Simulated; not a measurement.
Isolated molecules relaxed with PBE0-D4/def2-TZVP; ΔE leaves out vibrations. CCSD(T)/CBS is the MP2 limit (def2-TZVPP, def2-QZVPP) plus CCSD(T) − MP2 in def2-TZVPP, frozen cores. Functionals use def2-TZVPP. B3LYP here is the variant with VWN-RPA as its local correlation; programs differ in this. For Ga outer-core shells are correlated without core-valence functions, which leaves a few kJ/mol of doubt a bond. Scalar relativity is left out up to krypton. One conformer a species, not always the lowest.

`[CH3][GaH][CH2]F` + `CCO` → `CCOCF` + `[CH3][GaH2]`  (substitution at a C–Ga bond)

```csv
level,ΔE (kcal/mol),difference from CCSD(T)/CBS
PBE-D4,1.3,-0.8
r2SCAN-D4,0.0,-2.1
PBE0-D4,0.7,-1.4
B3LYP-D4,0.6,-1.5
ωB97X-V,-0.6,-2.7
ωB97M-V,0.3,-1.8
B2PLYP,0.5,-1.6
PBE,1.3,-0.8
r2SCAN,0.0,-2.1
PBE0,0.7,-1.4
B3LYP,0.6,-1.5
HF/def2-TZVPP,-3.1,-5.2
MP2/def2-TZVPP,1.3,-0.8
SCS-MP2/def2-TZVPP,0.5,-1.6
CCSD/def2-TZVPP,0.5,-1.6
CCSD(T)/def2-TZVPP,0.5,-1.6
HF/def2-QZVPP,-3.2,-5.3
MP2/def2-QZVPP,2.2,0.1
SCS-MP2/def2-QZVPP,1.4,-0.7
HF/CBS(def2),-3.2,-5.3
MP2/CBS(def2),2.9,0.8
CCSD/CBS(def2),2.0,-0.1
CCSD(T)/CBS,2.1,0
```

Largest T1 diagnostic among the species: 0.012.

In def2-TZVPP, CCSD(T) changes the Hartree–Fock value by +3.7 kcal/mol (the triples alone add +0.0 kcal/mol) and MP2 changes it by +4.5 kcal/mol.

CCSD(T)/CBS has its own doubt, a few kJ/mol and more with outer-core shells, so smaller differences from it don't rank the levels.

Wall times of runs on species here (7 to 12 atoms): PBE-D4/def2-TZVPP single point (4 runs), 1.6 to 2.1 s each; r2SCAN-D4/def2-TZVPP single point (4 runs), 3.2 to 3.3 s each; MP2/def2-QZVPP single point (4 runs), 9 to 17 s each; PBE0-D4/def2-TZVP vibrational analysis (3 runs), 51 s to 1.7 min each. They ran on 2 to 4 threads of Arm Neoverse V2 or Intel Xeon 6975P-C (where recorded). Some hosts were shared, and the program was a development build.
